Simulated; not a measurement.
Program: an electronic-structure code. Geometries: PBE0-D4/def2-TZVP. ΔE: electronic, gas phase. CCSD(T)/CBS adds triple-zeta CCSD(T) − MP2 to the extrapolated MP2 energy (def2 sets, frozen cores). Elements past krypton have def2 core potentials. For Te outer-core shells are correlated without core-valence functions, which leaves a few kJ/mol of doubt a bond. Scalar relativity is left out up to krypton. One conformer a species, not always the lowest.

Reaction (redistribution): `O[SiH2][CH2][ZnH]` + `CC[TeH]` → `O[SiH2][TeH]` + `CC[CH2][ZnH]`

`O[SiH2][CH2][ZnH]`:

```xyz
10

O    -0.277   -0.698    1.353
Si    0.688    0.491    0.670
C     0.141    0.483   -1.080
Zn   -1.238   -0.926   -1.089
H    -0.194   -0.904    2.286
H     0.443    1.775    1.389
H     2.118    0.120    0.871
H    -0.294    1.435   -1.394
H     0.944    0.228   -1.776
H    -2.332   -2.003   -1.229
```

`CC[TeH]`:

```xyz
9

C     0.988    0.436   -0.465
C    -0.375   -0.180   -0.226
Te   -0.777   -0.280    1.891
H     1.047    1.451   -0.065
H     1.198    0.489   -1.537
H     1.783   -0.154   -0.002
H    -0.429   -1.197   -0.612
H    -1.168    0.414   -0.676
H    -2.267   -0.979    1.692
```

`O[SiH2][TeH]`:

Cartesian coordinates in Å:
```
O -0.661 1.386 -0.682
Si 0.186 -0.019 -0.597
Te 1.181 -0.449 1.655
H -1.254 1.588 0.044
H -0.657 -1.200 -0.912
H 1.292 0.127 -1.567
H -0.089 -1.433 2.059
```

`CC[CH2][ZnH]`:

```xyz
12

C     1.280   -0.322    0.575
C    -0.188   -0.713    0.538
C    -0.924   -0.164   -0.683
Zn   -0.885    1.783   -0.880
H     1.401    0.765    0.642
H     1.798   -0.762    1.431
H     1.796   -0.651   -0.332
H    -0.261   -1.808    0.558
H    -0.675   -0.369    1.457
H    -0.494   -0.596   -1.596
H    -1.973   -0.483   -0.670
H    -0.874    3.322   -1.042
```

```json
{"species": "`O[SiH2][CH2][ZnH]`", "SCS-MP2/def2-QZVPP energy (Eh)": "-2184.19931"}
{"species": "`CC[TeH]`", "SCS-MP2/def2-QZVPP energy (Eh)": "-347.20523"}
{"species": "`O[SiH2][TeH]`", "SCS-MP2/def2-QZVPP energy (Eh)": "-634.21180"}
{"species": "`CC[CH2][ZnH]`", "SCS-MP2/def2-QZVPP energy (Eh)": "-1897.19818"}
```

Q: Work out ΔE.

A: ΔE = (-634.21180) + (-1897.19818) − (-2184.19931) − (-347.20523) = -0.00544 Eh = -3.4 kcal/mol. CCSD(T)/CBS gives -3.4 kcal/mol.

Largest T1 diagnostic among the species: 0.014.

In def2-TZVPP, CCSD(T) changes the Hartree–Fock value by +1.5 kcal/mol (the triples alone add +0.3 kcal/mol) and MP2 by +1.1 kcal/mol.

Wall times of runs on species here (7 to 12 atoms): PBE0-D4/def2-TZVPP single point (4 runs), 2.8 to 3.8 s each on 2 to 4 threads; MP2/def2-QZVPP single point (2 runs), 15 to 21 s each on 2 threads; PBE0-D4/def2-TZVP relaxation (4 runs), 19 to 37 s each on 2 to 4 threads; CCSD(T)/def2-TZVPP single point (2 runs), 73 s to 1.9 min each on 2 threads; PBE0-D4/def2-TZVP vibrational analysis (2 runs), 88 s to 2 min each on 2 threads. The processor was Arm Neoverse V1 (where recorded). Some hosts were shared with other jobs. The program was a development build.
